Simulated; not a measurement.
Results of a calculation; reference values are marked as such.
Question: Ac LXXIV, 16 electrons, occupied as [Ne] 3s2 3p4 (the NIST ground configuration). Code: a radial shooting solver on a logarithmic mesh with Libxc functionals. Model: Dirac Kohn-Sham, BLYP, spin-unpolarised, spherical densities, finite nucleus; open shells fill j = l - 1/2 first; Fermi nuclear charge, rms radius 5.6697 fm. Some entries of the table are withheld. Estimate them.

| orbital | occ. | eigenvalue (eV) | r(max) (bohr) |
|---|---|---|---|
| 1s1/2 | 2 | (1) | 0.008616 |
| 2s1/2 | 2 | (2) | (3) |
| 2p1/2 | 2 | -25326.26 | 0.03653 |
| 2p3/2 | 4 | -22011.95 | 0.04495 |
| 3s1/2 | 2 | -10347.93 | 0.1380 |
| 3p1/2 | 2 | -10110.86 | (4) |
| 3p3/2 | 2 | -9222.323 | (5) |

Answer: 
(1) 1s1/2 eigenvalue (eV): -113268.6
(2) 2s1/2 eigenvalue (eV): -25960.27
(3) 2s1/2 r(max) (bohr): 0.05082
(4) 3p1/2 r(max) (bohr): 0.1273
(5) 3p3/2 r(max) (bohr): 0.1421

Time and hardware: the run behind this needed 0.06 s on one thread (processor not recorded).
